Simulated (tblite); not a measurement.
CH11GeNSi2.
Structure used (GFN2-xTB), in Å, numbered top down from 1:
```
atom  x, y, z in Å
C1    -2.327   -0.765    0.366
Ge2   -1.073    0.600   -0.286
N3     0.650    0.251    0.274
Si4    1.160   -1.408    0.215
Si5    1.758    1.573    0.490
H6    -3.348   -0.495    0.109
H7    -2.108   -1.735   -0.075
H8    -2.260   -0.860    1.447
H9    -1.412    1.982    0.217
H10   -1.075    0.661   -1.801
H11    0.874   -1.980   -1.108
H12    0.419   -2.156    1.239
H13    2.594   -1.445    0.486
H14    2.738    1.147    1.488
H15    2.419    1.917   -0.776
H16    0.984    2.721    0.971
```

Level: GFN2-xTB in tblite, geometry and Hessian alike; calculated harmonic values, unscaled, isolated species. Against measured fundamentals such values can be off by several per cent, at times by over 20. Modes of hydrogen on germanium and silicon can be 10 to 20 % off. One conformer, not necessarily the lowest. The optimisation stopped once no atom felt more than 0.01 eV/Å.

Lowest wavenumbers of the output (negative numbers stand for imaginary wavenumbers):
```
mode    cm-1
  1     -22.4
  2      38.2
  3      59.8
  4     131.4
  5     155.8
  6     164.7
  7     191.5
  8     196.7
```

Question: Is this structure a minimum?

Answer: Not by this Hessian. 1 mode is imaginary beyond 20i (22i cm⁻¹), so at this level the point lies at or near a first-order saddle. The curvature is small, so loose convergence or finite differences may be the whole cause.

Question: Which atoms move in the imaginary mode?

Answer: 22i: C1 (sp3 carbon bound to germanium) 27 %, Si5 (SiH3 silicon) 15 %, Ge2 (germanium bonded to C, N and 2 H) 11 %. These are shares of the mass-weighted motion.

Question: What is the remedy?

Answer: Step along that mode in both directions, optimise again with tighter thresholds and repeat the frequencies. The zero-point energy of this point (64.8 kcal/mol) counts the 41 real modes alone, and thermal corrections from it aren't those of a minimum.
